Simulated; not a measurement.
Frontier orbitals of `C[Si]1(Br)C=N1`.

```xyz
9

C    -1.336   -0.338    0.358
Si    0.266    0.067   -0.466
Br    0.138   -0.239   -2.647
C     1.834    0.273    0.315
N     1.273    1.410    0.100
H    -1.598   -1.386    0.200
H    -1.251   -0.147    1.429
H    -2.136    0.281   -0.054
H     2.809    0.078    0.766
```

Charge 0, multiplicity 1. Correlated methods include outer-core shells of Br, which these sets cover unevenly. Scalar relativity is left out up to krypton. The geometry is a stationary point of PBE0-D4/def2-TZVP. Basis def2-TZVPP.

```json
{"functional": "PBE", "HOMO (eV)": "-5.42", "LUMO (eV)": "-2.10", "gap (eV)": "3.32"}
{"functional": "B97M-V", "HOMO (eV)": "-5.66", "LUMO (eV)": "-1.70", "gap (eV)": "3.96"}
{"functional": "PBE0", "HOMO (eV)": "-6.64", "LUMO (eV)": "-0.92", "gap (eV)": "5.72"}
{"functional": "B3LYP", "HOMO (eV)": "-6.44", "LUMO (eV)": "-1.16", "gap (eV)": "5.28"}
{"functional": "r2SCANh", "HOMO (eV)": "-6.09", "LUMO (eV)": "-1.44", "gap (eV)": "4.65"}
{"functional": "r2SCAN0", "HOMO (eV)": "-6.79", "LUMO (eV)": "-0.80", "gap (eV)": "5.99"}
{"functional": "BHLYP", "HOMO (eV)": "-7.80", "LUMO (eV)": "0.36", "gap (eV)": "8.16"}
{"functional": "CAM-B3LYP", "HOMO (eV)": "-7.98", "LUMO (eV)": "0.34", "gap (eV)": "8.32"}
{"functional": "ωB97M-V", "HOMO (eV)": "-8.83", "LUMO (eV)": "1.39", "gap (eV)": "10.22"}
{"functional": "HF", "HOMO (eV)": "-9.61", "LUMO (eV)": "3.15", "gap (eV)": "12.76"}
```

Against PBE, PBE0 changes HOMO and LUMO by −1.23 and +1.18 eV, ωB97M-V by −3.42 and +3.49 eV. A gap of 3.32 eV thus becomes 10.22 eV for the same molecule, so an orbital gap means little without its functional. A positive LUMO is unbound and depends on the basis.

B3LYP here is the variant with VWN-RPA as its local correlation; programs differ in this.

Wall-clock times of runs on this molecule (9 atoms): PBE0-D4/def2-TZVPP single point, 4.7 s; B97M-V/def2-TZVPP single point, 12 s; wB97M-V/def2-TZVPP single point, 15 s; PBE0-D4/def2-TZVP relaxation, 48 s; PBE0-D4/def2-TZVP vibrational analysis, 2.6 min. They ran on 4 threads of Arm Neoverse V1. The hosts were shared, and the program was a development build.
